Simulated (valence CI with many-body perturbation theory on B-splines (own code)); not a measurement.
## Fr VII: key properties

Level of theory: configuration interaction combined with many-body perturbation theory (CI+MBPT): three valence electrons over a frozen Dirac-Fock core [Xe] 4f14 5d10, radial functions for each j: 9 s, 9 p, 8 d, 6 f, 3 g, 1 h, with the one-electron correlation potential Σ1, the two-electron term Σ2, the three-electron term Σ3, Breit, model QED; selected CI, second order for the rest, scaled by the run's own slope (own B-spline code, finite nucleus).

Against measured spectra of neutral and singly charged lanthanides and actinides this method errs by a few hundred cm⁻¹ within a configuration and by up to about 5,000 between configurations. No measured spectrum was set against this ion. As an estimate, levels hold to about 250 cm⁻¹ or 0.2 % of their energy and the worst to 1 %, as in measured heavy ions of charge 2 to 7; those with d or f electrons hold less well. The list stops below the first excitations out of the core.

Levels are named by their leading jj configuration (3d3/2^4 stands for four electrons in 3d with j = 3/2), which in mixed levels can hold well under half, so a name can repeat and another be missing.

Rates and lifetimes use the calculated energies. Strong lines usually hold to 10 to 20 %, long lifetimes can be off by a factor of two.

(1) What is the ground level?

(2) How well does LS coupling describe the low levels?

(3) What is the ionisation energy?

(4) Among levels below 332120 cm⁻¹, which E1 lines absorb most strongly from the ground level?

(5) Name the longest-lived excited levels whose lifetime is computed, and their main decay.

## Answers

(1) (6s^2 6p1/2) J=1/2, composition 99 % 6s2 6p 2P°, g = 0.665.

(2) Among the lowest 20 levels the leading LS term, summed over configurations, holds 78 % on average. For single configurations the figures are 74 % in LS and 87 % in jj coupling. Terms mix most in the J = 7/2 level at 311930 cm⁻¹, where the leading one holds 37 %.

(3) 80.677 eV; NIST lists 80 ± 2 eV (theoretical).

(4) to (6s^2 6d3/2) J=3/2 at 44.52 nm, f = 1.52; to (6s 6p1/2 6p3/2) J=1/2 at 52.79 nm, f = 0.659; to (6s 6p1/2 6p3/2) J=3/2 at 54.97 nm, f = 0.403.

(5) (6s^2 6p3/2) J=3/2 at 54307 cm⁻¹ lives 645 μs, mostly by M1 to (6s^2 6p1/2) J=1/2; (5f5/2 6s^2) J=5/2 at 201220 cm⁻¹ lives 437 ns, mostly by E1 to (6s 6p1/2 6p3/2) J=3/2.

Cost: the calculation behind this took 96 s of wall time on one thread of Arm Neoverse V2. The host was shared with other jobs, which can slow a run.
